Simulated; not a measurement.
Reactions of `C[B](C)[GeH3]`.

Program: an electronic-structure code. Geometries: PBE0-D4/def2-TZVP. ΔE: electronic, gas phase. CCSD(T)/CBS adds triple-zeta CCSD(T) − MP2 to the extrapolated MP2 energy (def2 sets, frozen cores). This one scheme is used for every species. Functionals use def2-TZVPP. B3LYP here is the variant with VWN-RPA as its local correlation; programs differ in this. For Ga, Ge outer-core shells are correlated without core-valence functions, which leaves a few kJ/mol of doubt a bond. Scalar relativity is left out up to krypton. One conformer a species, not always the lowest.

```csv
reaction,CCSD(T)/CBS(def2) (kcal/mol)
`C[B](C)[GeH3]` + `N[SiH2][SiH3]` → `[SiH3][SiH2][NH][GeH3]` + `CBC`,?
`C[B](C)[GeH3]` + `B[SiH2]F` → `F[SiH2][GeH3]` + `BB(C)C`,-5.8
`C[B](C)[GeH3]` + `OC(O)F` → `OC(F)[O][GeH3]` + `CBC`,-8.6
`C[B](C)[GeH3]` + H–F → `CB(C)F` + GeH₄,-37.3
`C[B](C)[GeH3]` + `ClB1N[SiH2]1` → `C[B](Cl)[GeH3]` + `CB1N[SiH2]1`,?
`C[B](C)[GeH3]` + `CC(O)=S` → `CC(=S)[O][GeH3]` + `CBC`,-0.2
`C[B](C)[GeH3]` + `S[S][GeH3]` → `CS[S][GeH3]` + `C[BH][GeH3]`,11.2
`C[B](C)[GeH3]` → `C[BH][GeH2][CH3]`,6.1
`C[B](C)[GeH3]` + `Cc1ccccc1` → `[GeH3][c]1ccccc1` + `CB(C)C`,?
`C[B](C)[GeH3]` + `O[CH2][GaH2]` → `CO[CH2][GaH2]` + `C[BH][GeH3]`,21.1
```

(1) Fill in the missing values. (An estimate is asked.)

Largest T1 diagnostic: 0.017, for `CC(O)=S`.

Answers

(1) Computed: `C[B](C)[GeH3]` + `N[SiH2][SiH3]` → `[SiH3][SiH2][NH][GeH3]` + `CBC`: -3.4 kcal/mol; `C[B](C)[GeH3]` + `ClB1N[SiH2]1` → `C[B](Cl)[GeH3]` + `CB1N[SiH2]1`: -5.0 kcal/mol; `C[B](C)[GeH3]` + `Cc1ccccc1` → `[GeH3][c]1ccccc1` + `CB(C)C`: -7.3 kcal/mol.

Wall-clock times of runs on species here (2 to 15 atoms): PBE0-D4/def2-TZVPP single point (26 runs), 0.15 to 17 s each on 2 to 4 threads, plus one NVIDIA H100 GPU for 2 of the runs; PBE0-D4/def2-TZVP vibrational analysis (23 runs), 1.2 s to 4.2 min each on 2 to 4 threads, plus one NVIDIA H100 GPU for 2 of the runs. They ran on various AMD EPYC, Arm Neoverse and Intel Xeon processors (where recorded). Some hosts and some GPUs were shared with other jobs. The program was a development build.
